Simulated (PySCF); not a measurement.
Species: PhOCH2F, C7H7FO.
Geometry (PBE0-D3(BJ)/def2-SVP, Å), atoms numbered from 1 in this order:
```xyz
16
C7H7FO angstrom
F      2.6299   -0.9588    0.5215
C      2.2215   -0.1509   -0.5025
O      1.3205    0.7924   -0.0786
C      0.0258    0.4172    0.1452
C     -0.3608   -0.9020    0.3945
C     -1.7108   -1.1877    0.6012
C     -2.6671   -0.1761    0.5783
C     -2.2653    1.1406    0.3461
C     -0.9254    1.4402    0.1274
H      1.7862   -0.7972   -1.2870
H      3.0983    0.3979   -0.8771
H      0.3871   -1.6926    0.4615
H     -2.0107   -2.2200    0.7968
H     -3.7203   -0.4094    0.7475
H     -3.0051    1.9446    0.3297
H     -0.5899    2.4611   -0.0641
```

Level: PBE0/pcSseg-1 and B3LYP/def2-SVPD in PySCF, non-relativistic, on one gas-phase PBE0-D3(BJ)/def2-SVP geometry that isn't relaxed in the solvent. The solvent is an IEF-PCM continuum (cavity from Bondi-type radii × 1.2). The model holds no explicit solvent molecules, cavitation or dispersion.

Gas phase at PBE0/pcSseg-1: HOMO -6.88 eV, LUMO -0.38 eV, dipole 1.56 D.

**Question.** What does the continuum do to the energy, the frontier levels and the dipole at PBE0/pcSseg-1 in chloroform?

**Answer.** 
| solvent | ε | E(solvent) − E(gas) (kcal/mol) | polarisation term (kcal/mol) | distortion of the solute (kcal/mol) | HOMO (eV) | LUMO (eV) | dipole (D) |
| --- | --- | --- | --- | --- | --- | --- | --- |
| chloroform | 4.711 | -3.60 | -3.90 | 0.30 | -6.90 | -0.39 | 1.81 |

The first energy column is the sum of the next two and covers electrostatics alone.

**Question.** Which radius a makes the point-dipole formula ΔE = −[(ε − 1)/(2ε + 1)]·μ²/a³ give the value in chloroform, with the gas-phase dipole?

**Answer.** μ = 0.614 au and |ΔE| = 0.00573 Eh give a = 1.51 Å; the farthest nucleus lies 3.63 Å from the centroid of the nuclei, so such a sphere wouldn't even hold the nuclei. The formula assumes a rigid point dipole at the centre of a sphere.

**Question.** Give the dipole vector in the frame of the coordinates (D, pointing from negative to positive charge), gas and chloroform.

**Answer.** Gas (-0.51, -0.09, -1.47), solvent (-0.59, -0.16, -1.70). Its length changes by +16 % and its direction by 2°.

**Question.** Which ESP-fitted charges (PBE0/pcSseg-1) respond most in chloroform (means over atoms taken as equivalent)?

**Answer.** 
```csv
atoms,environment,gas (e),solvent (e),change
O3,aryl ether oxygen,-0.368,-0.393,-0.025
F1,alkyl fluorine,-0.235,-0.257,-0.022
C2,sp3 C–F carbon,+0.267,+0.282,+0.015
C7,aromatic CH carbon,-0.228,-0.242,-0.014
C5/C9,aromatic CH carbon,-0.298,-0.313,-0.015
H10/H11,methylene hydrogen,+0.065,+0.079,+0.014
H14,aromatic hydrogen,+0.160,+0.172,+0.012
H13/H15,aromatic hydrogen,+0.150,+0.161,+0.011
H12/H16,aromatic hydrogen,+0.171,+0.182,+0.011
C6/C8,aromatic CH carbon,-0.105,-0.111,-0.006
C4,aromatic carbon bearing oxygen,+0.438,+0.440,+0.002
```

**Question.** How do the nuclear quadrupole coupling constants eQVzz/h respond in chloroform?

**Answer.** 
| nucleus | Q (barn) | gas (MHz) | solvent (MHz) | η gas | η solvent |
| --- | --- | --- | --- | --- | --- |
| 17O at O3 | -0.0256 | -11.34 | -11.27 | 0.59 | 0.59 |

Gas phase at B3LYP/def2-SVPD: HOMO -6.69 eV, LUMO -0.64 eV, dipole 1.51 D.

**Question.** What does the continuum do to the energy, the frontier levels and the dipole at B3LYP/def2-SVPD in chloroform?

**Answer.** 
| solvent | ε | E(solvent) − E(gas) (kcal/mol) | polarisation term (kcal/mol) | distortion of the solute (kcal/mol) | HOMO (eV) | LUMO (eV) | dipole (D) |
| --- | --- | --- | --- | --- | --- | --- | --- |
| chloroform | 4.711 | -3.19 | -3.51 | 0.32 | -6.67 | -0.61 | 1.82 |

**Question.** How does the static polarisability (B3LYP/def2-SVPD, frozen core, with the continuum's full static response) change?

**Answer.** 
| medium | isotropic (au) | principal values (au) | ⟨r²⟩ of the electrons (bohr²) |
| --- | --- | --- | --- |
| gas | 86.8 | 55.3, 91.8, 113.3 | 1258.7 |
| chloroform | 108.9 | 68.4, 118.5, 139.7 | 1257.7 |

The isotropic value in chloroform is 1.25 times the gas-phase one; no cavity-field correction is applied. ⟨r²⟩ is taken about the centre of nuclear charge.

Wall-clock times with 16 atoms in the input: PBE0/pcSseg-1 NMR shielding (2 runs), 21 to 70 s each; TDDFT B3LYP/def2-SVPD (2 runs), 89 s to 2 min each. They ran on one thread (processor not recorded). This isn't a like-for-like benchmark.
